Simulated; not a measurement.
Coulomb parameter of the 5f shell of the fermium ion Fm+ in the model configuration [Rn] 5f10 6d2 7s1, as a second difference U = [E(n + 0.5) + E(n - 0.5) - 2 E(n)] / (0.5)^2 with all orbitals relaxed. "Bare": the charge of the atom changes with n. "Screened": the 6d shell takes up the change at fixed total charge, which measures U(5f,5f) + U(6d,6d) - 2 U(5f,6d). Calculated with a radial shooting solver on a logarithmic mesh with Libxc functionals: Dirac Kohn-Sham, LDA (Slater exchange, Perdew-Wang correlation), spin-unpolarised, spherical densities, finite nucleus; open shells are shared between the two j in proportion to 2j + 1; Fermi nuclear charge, rms radius 5.89 fm (estimated from 0.836 A^(1/3) + 0.57 fm).

\begin{tabular}{lrr}
case & configuration & E - E(n) (eV) \\ \hline
start & [Rn] 5f10 6d2 7s1 & 0.000 \\
bare +0.5 & [Rn] 5f10.5 6d2 7s1 & -8.852 \\
bare -0.5 & [Rn] 5f9.5 6d2 7s1 & 12.213 \\
screened +0.5 & [Rn] 5f10.5 6d1.5 7s1 & -5.486 \\
screened -0.5 & [Rn] 5f9.5 6d2.5 7s1 & 6.349 \\
\end{tabular}

U(bare) = 13.444 eV, U(screened by 6d) = 3.450 eV, against the Slater integral F0(5f,5f) = 23.410 eV with frozen orbitals.

Run times: 5 timed runs behind this needed 0.25 to 0.27 s of wall time each (median 0.26 s), on one thread (processor not recorded).
